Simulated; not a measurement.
Consider the substitution at a C–C bond: `CCO[SiH2]P` + `[NH2][Al]([F])[Br]` → `C[NH][Al]([F])[Br]` + `CO[SiH2]P`.

Calculated with an electronic-structure code (gas phase, PBE0-D4/def2-TZVP geometries, no zero-point term in ΔE). CBS: MP2 limit from def2 TZ/QZ plus the TZ coupled-cluster correction, frozen cores. DFT in def2-TZVPP. For Br outer-core shells are correlated without core-valence functions, which leaves a few kJ/mol of doubt a bond. Scalar relativity is left out up to krypton. Each species was taken in one conformer, which may not be the lowest.

| level | ΔE (eV) |
| --- | --- |
| PBE0-D4 | 0.56 |
| ωB97X-V | 0.56 |
| ωB97M-V | 0.59 |
| HF/def2-TZVPP | 0.56 |
| CCSD/def2-TZVPP | 0.58 |
| HF/def2-QZVPP | 0.56 |
| MP2/CBS(def2) | 0.62 |
| CCSD/CBS(def2) | 0.60 |

Q: What does CCSD(T)/CBS give? (Best estimate.)

A: Computed: +0.59 eV. The listed levels differ from it by -0.03, -0.03, 0.00, -0.03, -0.01, -0.03, 0.03, 0.01 eV.

Largest T1 diagnostic among the species: 0.012.

CCSD(T)/CBS has its own doubt, a few kJ/mol and more with outer-core shells, so smaller differences from it don't rank the levels.

Wall-clock times of runs on species here (6 to 14 atoms): PBE0-D4/def2-TZVPP single point (4 runs), 2.7 to 2.9 s each; PBE0-D4/def2-TZVP vibrational analysis (2 runs), 84 s to 3 min each. They ran on 2 to 4 threads of various AMD EPYC and Intel Xeon processors (where recorded). Some hosts were shared, and the program was a development build.
